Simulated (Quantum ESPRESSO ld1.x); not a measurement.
Results of a calculation; reference values are marked as such.
Question: Species: Cm. Configuration: [Rn] 5f8 6d1 7s1 (not the ground configuration). Level of theory: scalar-relativistic Kohn-Sham, LDA (Slater exchange, Perdew-Wang correlation), spin-polarised, spherical densities, point nucleus; open shells are filled with parallel spins first (ld1.x of Quantum ESPRESSO 7.5). Some entries of the table are withheld. Estimate them.

| orbital | occ. | eigenvalue (eV) | <r^2> (bohr^2) | r(max) (bohr) |
|---|---|---|---|---|
| 1s up | 1 | -128886 | 0.0002311 | 0.007493 |
| 1s down | 1 | -128886 | 0.0002311 | 0.007493 |
| 2s up | 1 | -24497.5 | 0.003434 | 0.04514 |
| 2s down | 1 | -24497.4 | 0.003434 | 0.04514 |
| 2p up | 3 | -20014.3 | 0.003150 | 0.03910 |
| 2p down | 3 | -20014.2 | 0.003150 | 0.03910 |
| 3s up | 1 | -6267.69 | 0.02202 | 0.1282 |
| 3s down | 1 | -6267.05 | 0.02202 | 0.1282 |
| 3p up | 3 | -5037.16 | 0.02406 | 0.1321 |
| 3p down | 3 | -5036.49 | 0.02406 | 0.1321 |
| 3d up | 5 | -4044.16 | 0.02010 | 0.1082 |
| 3d down | 5 | -4043.61 | 0.02010 | 0.1082 |
| 4s up | 1 | -1634.28 | 0.1007 | 0.2847 |
| 4s down | 1 | -1633.79 | 0.1007 | 0.2847 |
| 4p up | 3 | -1233.36 | 0.1191 | 0.3067 |
| 4p down | 3 | -1232.90 | 0.1191 | 0.3067 |
| 4d up | 5 | -856.103 | 0.1293 | 0.3093 |
| 4d down | 5 | -855.603 | 0.1292 | 0.3093 |
| 4f up | 7 | -464.810 | 0.1251 | 0.2660 |
| 4f down | 7 | -464.116 | 0.1250 | 0.2661 |
| 5s up | 1 | -369.421 | 0.4201 | 0.5847 |
| 5s down | 1 | -367.283 | 0.4186 | 0.5840 |
| 5p up | 3 | -242.723 | 0.5395 | 0.6527 |
| 5p down | 3 | -240.047 | 0.5372 | 0.6516 |
| 5d up | 5 | -116.741 | 0.7399 | 0.7327 |
| 5d down | 5 | -113.600 | 0.7368 | 0.7308 |
| 6s up | 1 | -53.3133 | 2.045 | 1.234 |
| 6s down | 1 | -50.2303 | 2.073 | 1.237 |
| 6p up | 3 | -23.7378 | 3.319 | (1) |
| 6p down | 3 | -21.2650 | 3.409 | (2) |
| 7s up | 1 | -4.3188 | 17.84 | 3.338 |
| 5f up | 7 | -3.6950 | 2.144 | (3) |
| 7s down | 0 | -3.0658 | 20.83 | 3.455 |
| 6d up | 1 | -1.3927 | 16.96 | 2.455 |
| 5f down | 1 | -0.5908 | 2.572 | (4) |
| 6d down | 0 | -0.1582 | 42.22 | 2.644 |

Answer: 
(1) 6p up r(max) (bohr): 1.495
(2) 6p down r(max) (bohr): 1.506
(3) 5f up r(max) (bohr): 0.9273
(4) 5f down r(max) (bohr): 0.9264

The run behind this needed 2.1 s on one thread (processor not recorded).
